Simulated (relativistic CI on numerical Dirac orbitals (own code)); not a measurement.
What each ingredient does to the levels of Fr78+

Base calculation: Dirac-Coulomb-Breit CI, orbitals from a KLI potential per configuration, a model potential for QED, unscaled Slater integrals.

CI space (outside the closed core 1s2): 2s²2p⁵, 2s2p⁶, 2s²2p⁴3s, 2p⁶3s, 2s²2p⁴3p, 2p⁶3p, 2s²2p⁴3d, 2p⁶3d, 2s2p⁵3s, 2s2p⁵3p, 2s2p⁵3d, 2s²2p⁴4s, 2s²2p⁴4p, 2s²2p⁴4d, 2s²2p⁴4f, 2s²2p³3s². Levels of other configurations are missing.

The lowest level and the first level of each name with at least 55 % of one term (blank where a level has no safe partner in the second run):

| Level | Base (eV) | Shift (eV) |
| --- | --- | --- |
| 2s²2p⁵ ²P°3/2 | 0.0 | 0.0 |
| 2s²2p⁵ ²P°1/2 | 2980.2 | +32.0 |
| 2s2p⁶ ²S1/2 | 3604.1 | +0.3 |
| 2s²2p⁴3s ⁴P5/2 | 11709.3 | +29.7 |
| 2s²2p⁴3s ²P3/2 | 11723.2 | +28.7 |
| 2s²2p⁴3s ²S1/2 | 11792.9 | +14.4 |
| 2s²2p⁴3p ²P°1/2 | 11966.8 | +5.9 |
| 2s²2p⁴3p ⁴D°7/2 | 12733.3 | +31.9 |
| 2s²2p⁴3d ²D3/2 | 12994.9 | +17.2 |
| 2s²2p⁴3d ⁴F9/2 | 13101.8 | +39.0 |
| 2s²2p⁴3d ²P1/2 | 13119.8 | +34.5 |
| 2s²2p⁴3s ⁴P3/2 | 14707.0 | +55.6 |
| 2s²2p⁴3s ²P1/2 | 14719.2 | +55.9 |
| 2s²2p⁴3s ²D5/2 | 14726.5 | +69.8 |
| 2s²2p⁴3s ²D3/2 | 14735.2 | +67.6 |
| 2s2p⁵3s ⁴P°5/2 | 15242.0 | +34.1 |
| 2s2p⁵3s ²P°3/2 | 15278.1 | +31.8 |
| 2s2p⁵3s ²P°1/2 | 15361.1 | +27.7 |
| 2s2p⁵3p ²D3/2 | 15535.8 | +20.4 |
| 2s²2p⁴3p ²F°7/2 | 15746.6 | +72.6 |
| 2s²2p⁴3d ⁴D1/2 | 15903.0 | +55.2 |
| 2s²2p⁴3d ⁴F5/2 | 15921.2 | +62.1 |

At this charge energies of transitions that change n are usually good to better than 1 %, and those within a shell (Δn = 0) to a few per cent.

(1) One thing was changed in a second run, which moved the levels as shown. Which?
A. valence Slater integrals scaled by 0.9
B. QED terms removed
C. configuration mixing switched off
D. Breit term removed

Answers

(1) D. Breit term removed. The Breit term mainly narrows fine-structure intervals, so removing it widens them.

LS names give the leading component of a level, which can be under half, so a name can repeat, a term be missing and a line seem to break the LS rules.

Of two timed runs behind this, the shorter took 0.33 s of wall time and the longer 0.73 s, on one thread (processor not recorded).
